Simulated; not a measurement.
`B[Si](B)(C)[SiH3]` + `FC([SiH3])S` → `BSC(F)[SiH3]` + `B[SiH](C)[SiH3]` at 700 K and 1 bar (cleavage of the B–Si bond).

Computed with an electronic-structure code on PBE0-D4/def2-TZVP structures; ΔE is electronic, products minus reactants. CCSD(T)/CBS adds triple-zeta CCSD(T) − MP2 to the extrapolated MP2 energy (def2 sets, frozen cores). One conformer a species, not always the lowest. Close contacts that the SMILES don't draw, and that count in the energies: H···B 1.31 Å in `B[Si](B)(C)[SiH3]`.

```csv
species,CCSD(T)/CBS energy (Eh),H − E (kJ/mol),S (J/(mol·K))
`B[Si](B)(C)[SiH3]`,-671.76307,385.7,545.9
`FC([SiH3])S`,-827.68200,211.1,427.5
`BSC(F)[SiH3]`,-853.08988,261.6,489.6
`B[SiH](C)[SiH3]`,-646.38404,332.8,517.8
```

H − E and S are ideal-gas, rigid-rotor, harmonic terms from PBE0-D4/def2-TZVP, for one conformer and one mirror image of each species. 1 Eh = 2625.50 kJ/mol, R = 8.31446 J/(mol·K).

**Question.** By hand: ΔE, ΔH, ΔS and ΔG.

**Answer.** ΔE = (-853.08988) + (-646.38404) − (-671.76307) − (-827.68200) = -0.02885 Eh = -75.7 kJ/mol. Δ(H − E) = 261.6 + 332.8 − 385.7 − 211.1 = -2.4, so ΔH = -78.1 kJ/mol. ΔS = 489.6 + 517.8 − 545.9 − 427.5 = 34.0 J/(mol·K). ΔG = -78.1 − 700 × (34.0)/1000 = -101.9 kJ/mol.

**Question.** By hand: the equilibrium constant, and the temperature at which ΔG would vanish if ΔH and ΔS stayed fixed.

**Answer.** log₁₀ K = −ΔG/(RT ln 10) = 7.6. ΔH and −TΔS have one sign here, so there is no such temperature.

ΔH outweighs TΔS. A doubt of 5 kJ/mol in ΔE shifts log₁₀ K by 0.4 here. Other conformers and mirror images would add mixing entropy, several J/(mol·K) or more a flexible species. Modes under 60 cm⁻¹, often nearly free rotors, make the harmonic entropy too high. These are equilibria of isolated gas molecules and say nothing of rates. Largest T1 diagnostic: 0.014 (customary marks: 0.02 for closed shells, 0.045 for open ones).

Wall times of runs on species here (9 to 15 atoms): PBE0-D4/def2-TZVP relaxation (4 runs), 26 to 64 s each; PBE0-D4/def2-TZVP vibrational analysis (4 runs), 2.3 to 3.2 min each. They ran on 2 to 4 threads of Arm Neoverse V1 or Arm Neoverse V2 (where recorded). Some hosts were shared, so the times are rough. The program was a development build.
